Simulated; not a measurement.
## Nudged elastic band run: H3Pt12C

input.yaml

```yaml
crystal:
  lattice:
    - [5.543717, 0.0, 0.0]
    - [2.771859, 4.801, 0.0]
    - [0.0, 0.0, 16.526426]
  atoms:
    - { symbol: Pt, position: [0.1666667, 0.1666667, 0.0605092] }
    - { symbol: Pt, position: [0.6666667, 0.1666667, 0.0605092] }
    - { symbol: Pt, position: [0.1666667, 0.6666667, 0.0605092] }
    - { symbol: Pt, position: [0.6666667, 0.6666667, 0.0605092] }
    - { symbol: Pt, position: [-0.16344058, 0.33551501, 0.20271153] }
    - { symbol: Pt, position: [0.33332579, 0.33564575, 0.2028609] }
    - { symbol: Pt, position: [-0.16334337, 0.83237561, 0.20282282] }
    - { symbol: Pt, position: [0.33552768, 0.83452639, 0.20075548] }
    - { symbol: Pt, position: [0.00397846, 0.00192275, 0.34122491] }
    - { symbol: Pt, position: [0.50357781, 0.0021312, 0.34120113] }
    - { symbol: Pt, position: [0.00358855, 0.50214772, 0.35709927] }
    - { symbol: Pt, position: [0.50375865, 0.50224638, 0.3411943] }
    - { symbol: C, position: [0.00160095, 0.50281756, 0.48207899] }
    - { symbol: H, position: [0.01584926, 0.30821052, 0.50276167] }
    - { symbol: H, position: [0.18135642, 0.51763129, 0.50315908] }
    - { symbol: H, position: [-0.19359977, 0.6829224, 0.50256003] }
basis:
  ecutwfc: 420.0
kpoints:
  mp_grid: { grid: [4, 4, 1] }
hamiltonian:
  xc: pbe
scf:
  occupations: { method: fermi_dirac, width: 0.15 }
  lower_state_search: "off"
neb:
  images: 7
  f_tol: 0.05
  initial_path: idpp
  max_iterations: 29
  optimiser: lbfgs
  spring: { min: 2.0, max: 10.0 }
  constraints: [{ sites: [0, 1, 2, 3] }]
  final_atoms:
    - { symbol: Pt, position: [0.16666666, 0.16666666, 0.06050915] }
    - { symbol: Pt, position: [0.66666668, 0.16666666, 0.06050915] }
    - { symbol: Pt, position: [0.16666663, 0.66666665, 0.06050915] }
    - { symbol: Pt, position: [0.66666664, 0.66666665, 0.06050915] }
    - { symbol: Pt, position: [-0.17103791, 0.34325186, 0.20526177] }
    - { symbol: Pt, position: [0.33025204, 0.34055754, 0.20267204] }
    - { symbol: Pt, position: [-0.16756929, 0.83644619, 0.20124196] }
    - { symbol: Pt, position: [0.3324368, 0.83644099, 0.20124884] }
    - { symbol: Pt, position: [-0.00245164, 0.00752535, 0.33963341] }
    - { symbol: Pt, position: [0.50239778, -0.00184677, 0.337676] }
    - { symbol: Pt, position: [0.00380151, 0.50696058, 0.35702076] }
    - { symbol: Pt, position: [0.491942, 0.50699727, 0.35702657] }
    - { symbol: C, position: [0.24581813, 0.51124934, 0.44997188] }
    - { symbol: H, position: [0.83917757, 0.32416327, 0.40633944] }
    - { symbol: H, position: [0.3408154, 0.321496, 0.48692578] }
    - { symbol: H, position: [0.15112963, 0.70050377, 0.48707618] }
  order_check: true
```

Run as:

```bash
$ dft run input.yaml --threads 4 --pin off --max-ram 10240MiB --backend cpu --events-out ev --progress --plain --runs-dir out
```

Output, in part (warnings, iteration lines):

```
NEB end point (image 0): max|allowed force component| = 2.259e-2 eV/Å (the criterion of neb.relax_end_points is 1.000e-2)
NEB end point (image 8): max|allowed force component| = 2.188e-2 eV/Å (the criterion of neb.relax_end_points is 1.000e-2)
NEB iter   1: max|band force component| = 3.838e0 eV/Å  barrier→ = 5.0942 eV  barrier← = 4.6936 eV  Δτ_max = 0.0694 Å  (93 SCF iters)
NEB iter   2: max|band force component| = 3.686e0 eV/Å  barrier→ = 4.8726 eV  barrier← = 4.4720 eV  Δτ_max = 0.2000 Å  (57 SCF iters)
NEB iter   3: max|band force component| = 4.245e0 eV/Å  barrier→ = 4.5966 eV  barrier← = 4.1961 eV  Δτ_max = 0.0696 Å  (63 SCF iters)
NEB iter   4: max|band force component| = 2.660e0 eV/Å  barrier→ = 4.5374 eV  barrier← = 4.1368 eV  Δτ_max = 0.1598 Å  (55 SCF iters)
NEB iter   5: max|band force component| = 4.641e0 eV/Å  barrier→ = 4.4463 eV  barrier← = 4.0457 eV  Δτ_max = 0.0681 Å  (63 SCF iters)
NEB iter   6: max|band force component| = 2.416e0 eV/Å  barrier→ = 4.3955 eV  barrier← = 3.9949 eV  Δτ_max = 0.1185 Å  (54 SCF iters)
NEB iter   7: max|band force component| = 7.063e0 eV/Å  barrier→ = 4.3979 eV  barrier← = 3.9973 eV  Δτ_max = 0.1141 Å  (61 SCF iters)
NEB iter   8: max|band force component| = 1.970e0 eV/Å  barrier→ = 4.3898 eV  barrier← = 3.9892 eV  Δτ_max = 0.0307 Å  (57 SCF iters)
[... lines left out ...]
NEB iter  26: max|band force component| = 1.263e0 eV/Å  barrier→ = 3.3373 eV  barrier← = 2.9368 eV  Δτ_max = 0.1748 Å  (49 SCF iters)
NEB iter  27: max|band force component| = 2.837e0 eV/Å  barrier→ = 2.9925 eV  barrier← = 2.5920 eV  Δτ_max = 0.0544 Å  (63 SCF iters)
NEB iter  29: max|band force component| = 6.557e0 eV/Å  barrier→ = 2.8142 eV  barrier← = 2.4136 eV  Δτ_max = 0.0962 Å  (57 SCF iters)
Error: NEB band did not converge after 29 iterations: max|band force component| = 6.56e0 eV/Å (threshold 5.0e-2); raise `neb.max_iterations` in a new run, which can start from the last band evaluated (`neb.initial_path`, with `crystal.atoms` and `neb.final_atoms` set to its first and last images), …
```

It did not converge within its limit. The band didn't meet its force threshold, so its energies are provisional: the largest band force was still 6.56 eV/Å, and over the last iterations the top moved between 2.81 and 2.99 eV. Neighbouring images lie up to 2.4 Å apart, so the band is torn or far too coarse. Limits of this set-up: coarse k mesh, thin slab, slab without dipole correction, a typed lattice constant that wasn't relaxed here.

Final band (atoms are numbered from 1 in the order of the input):

```csv
image,path coordinate (Å),energy (eV),C13–H14 (Å),Pt9–H14 (Å),Pt11–H14 (Å)
0,0.00,0.00,1.10,3.18,2.62
1,2.36,0.78,1.11,4.06,2.81
2,3.11,2.71,1.44,4.17,2.99
3,3.83,1.41,2.22,4.26,3.30
4,4.78,1.73,2.13,4.05,3.56
5,5.43,2.81,1.39,4.05,3.26
6,6.12,1.38,0.97,3.75,3.05
7,7.57,0.80,2.15,2.99,3.10
8,9.41,0.40,3.00,1.88,1.86
```

The run took 41 min on 4 threads of Intel(R) Xeon(R) Platinum 8259CL CPU @ 2.50GHz (Skylake/Cascade Lake), on a shared host, peak memory 3.8 GiB.
